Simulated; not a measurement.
Program: an electronic-structure code. Geometries: PBE0-D4/def2-TZVP. ΔE: electronic, gas phase. CCSD(T)/CBS adds triple-zeta CCSD(T) − MP2 to the extrapolated MP2 energy (def2 sets, frozen cores). DFT in def2-TZVPP. B3LYP here is the variant with VWN-RPA as its local correlation; programs differ in this. Scalar relativity is left out up to krypton. One conformer a species, not always the lowest.

`Cl[SiH2][ZnH]` + `CCO[SiH2]C` → `C[CH2][ZnH]` + `C[SiH2]O[SiH2]Cl`  (redistribution)

```json
{"level": "r2SCAN-D4", "ΔE (kcal/mol)": "-36.1", "difference from CCSD(T)/CBS": "1.8"}
{"level": "PBE0-D4", "ΔE (kcal/mol)": "-33.3", "difference from CCSD(T)/CBS": "4.6"}
{"level": "B3LYP-D4", "ΔE (kcal/mol)": "-35.8", "difference from CCSD(T)/CBS": "2.1"}
{"level": "ωB97X-V", "ΔE (kcal/mol)": "-35.1", "difference from CCSD(T)/CBS": "2.8"}
{"level": "ωB97M-V", "ΔE (kcal/mol)": "-36.3", "difference from CCSD(T)/CBS": "1.6"}
{"level": "B2PLYP", "ΔE (kcal/mol)": "-37.4", "difference from CCSD(T)/CBS": "0.5"}
{"level": "PBE", "ΔE (kcal/mol)": "-31.6", "difference from CCSD(T)/CBS": "6.3"}
{"level": "B3LYP", "ΔE (kcal/mol)": "-34.9", "difference from CCSD(T)/CBS": "3.0"}
{"level": "HF/def2-TZVPP", "ΔE (kcal/mol)": "-35.9", "difference from CCSD(T)/CBS": "2.0"}
{"level": "MP2/def2-TZVPP", "ΔE (kcal/mol)": "-41.4", "difference from CCSD(T)/CBS": "-3.5"}
{"level": "SCS-MP2/def2-TZVPP", "ΔE (kcal/mol)": "-40.0", "difference from CCSD(T)/CBS": "-2.1"}
{"level": "CCSD/def2-TZVPP", "ΔE (kcal/mol)": "-37.5", "difference from CCSD(T)/CBS": "0.4"}
{"level": "CCSD(T)/def2-TZVPP", "ΔE (kcal/mol)": "-37.6", "difference from CCSD(T)/CBS": "0.3"}
{"level": "HF/def2-QZVPP", "ΔE (kcal/mol)": "-36.5", "difference from CCSD(T)/CBS": "1.4"}
{"level": "MP2/def2-QZVPP", "ΔE (kcal/mol)": "-41.7", "difference from CCSD(T)/CBS": "-3.8"}
{"level": "MP2/CBS(def2)", "ΔE (kcal/mol)": "-41.6", "difference from CCSD(T)/CBS": "-3.7"}
{"level": "CCSD(T)/CBS", "ΔE (kcal/mol)": "-37.9", "difference from CCSD(T)/CBS": "0"}
```

Largest T1 diagnostic among the species: 0.014.

In def2-TZVPP, CCSD(T) changes the Hartree–Fock value by −1.7 kcal/mol (the triples alone add −0.1 kcal/mol) and MP2 by −5.5 kcal/mol. From PBE to PBE0 (25 % exact exchange), in def2-TZVPP and without D4, ΔE moves by −1.2 kcal/mol.

Wall times of runs on species here (6 to 15 atoms): PBE0-D4/def2-TZVPP single point (4 runs), 2 to 7.5 s each on 2 to 4 threads, plus one NVIDIA H100 GPU for one of the runs; B3LYP-D4/def2-TZVPP single point (4 runs), 3.2 to 12 s each on 2 to 4 threads, plus one NVIDIA H100 GPU for one of the runs; PBE0-D4/def2-TZVP relaxation (4 runs), 11 s to 3.2 min each on 2 to 4 threads, plus one NVIDIA H100 GPU for one of the runs; CCSD(T)/def2-TZVPP single point (2 runs), 8.5 s to 6.5 min each on 2 to 4 threads, plus one NVIDIA H100 GPU for one of the runs. They ran on various AMD EPYC and Arm Neoverse processors. The hosts and some GPUs were shared, so the times are rough. The program was a development build.
